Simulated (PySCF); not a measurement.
Vibration and rotation of CaAt

UHF-CCSD(T) constants of CaAt, ²Σ⁺ (doublet), unpaired electrons σ ↑ (PySCF, scalar-relativistic core potentials, basis sets Ca def2-SVP, At def2-SVP with ECP60; masses 39.9626 and 209.9871 u):

- ωe: 202.0 cm⁻¹
- ωexe: 0.428 cm⁻¹
- Be: 0.055716 cm⁻¹
- αe: 0.000195 cm⁻¹
- D (centrifugal): 1.7e-08 cm⁻¹
- De to Ca + At: 2.41 eV

Task: Give the vibrational terms G(v) and spacings up to v = 6.

Result: G(v) = ωe(v+½) − ωexe(v+½)².

| v | G(v) (cm⁻¹) | G(v) − G(v−1) | Bv (cm⁻¹) |
| --- | --- | --- | --- |
| 0 | 100.9 |  | 0.05562 |
| 1 | 302.0 | 201.1 | 0.05542 |
| 2 | 502.3 | 200.3 | 0.05523 |
| 3 | 701.8 | 199.4 | 0.05503 |
| 4 | 900.3 | 198.6 | 0.05484 |
| 5 | 1098.1 | 197.7 | 0.05464 |
| 6 | 1294.9 | 196.9 | 0.05445 |

Task: How well does the Morse estimate ωe²/(4ωexe) reproduce De, and what is D0?

Result: It gives 2.96 eV, 123 % of the computed De. D0 = De − G(0) = 2.41 − 0.01 = 2.40 eV.

Correlated steps freeze 9 core orbitals. Correlated levels converge slowly with the basis: in double zeta they bind strong bonds too weakly, by up to about 1 eV, and carry superposition errors of some tenths. These are scalar-relativistic numbers at best; spin–orbit coupling would shift them, the dissociation energy most. The state is the lowest determinant that a PBE0 search found; another state may lie lower at other levels.
